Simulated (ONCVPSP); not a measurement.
# Plane-wave convergence, ONCV potential for Po (Z = 84)

| Quantity | Value |
| --- | --- |
| Element | polonium (Po) |
| Generator | ONCVPSP 4.0.1 |
| Type | optimised norm-conserving Vanderbilt (ONCV) |
| Functional | PBE |
| Relativity | fully relativistic |
| Frozen core | [Xe] 4f14 |
| Valence charge | 16 |
| Reference configuration | 5d10 6s1.5 6p4.5 |
| Partial waves | 6s: rc 1.80 bohr, ncon 4, nbas 7, qcut 3.1 1/bohr, 1 projector; 6p: rc 2.10 bohr, ncon 4, nbas 8, qcut 4.1 1/bohr, 2 projectors, debl 3.2 Ha; 5d: rc 1.50 bohr, ncon 4, nbas 9, qcut 10.8 1/bohr, 1 projector |
| Local potential | polynomial inside 1.15 bohr (lpopt 4, dvloc0 -1 Ha) |
| Core correction | polynomial model core, fcfact 0.5 |

Open shells are filled in proportion to 2j + 1.

For each optimised wave give the share of its norm inside rc, the residual kinetic energy above qcut (Ha) and the cutoffs (Ha) for errors of 10, 1, 0.1 and 0.01 mHa per electron.

| wave | norm inside rc | residual KE | 10 mHa | 1 mHa | 0.1 mHa | 0.01 mHa |
| --- | --- | --- | --- | --- | --- | --- |
| 6s | 0.388 | 1.9e-02 | 5.8 | 24.9 | 33.4 | 38.4 |
| 6p j=3/2 | 0.232 | 5.8e-05 | 3.5 | 6.2 | 7.9 | 27.7 |
| p projector 2 j=3/2 | 0.128 | 8.3e-03 | 8.5 | 50.2 | 62.1 | 80.9 |
| 6p j=1/2 | 0.364 | 5.5e-04 | 4.7 | 7.7 | 23.2 | 43.6 |
| p projector 2 j=1/2 | 0.138 | 1.4e-02 | 8.8 | 15.9 | 37.1 | 49.7 |
| 5d j=5/2 | 0.791 | 9.5e-09 | 22.8 | 28.7 | 33.6 | 37.6 |
| 5d j=3/2 | 0.819 | 6.1e-09 | 24.6 | 31.0 | 36.7 | 41.6 |

The occupied waves need 31 Ha and 37 Ha for 1 and 0.1 mHa. Note: ghosts flagged at negative energy: s at -177.6 eV; GHOST(+) flagged for p3/2 at 11.0 eV, p1/2 at 42.2 eV. A true bound ghost makes a file unfit for plane-wave use. 1 of 4 tests not solved or not reliable.

Run time: the ONCVPSP run behind this took 5 s on one thread (processor not recorded).
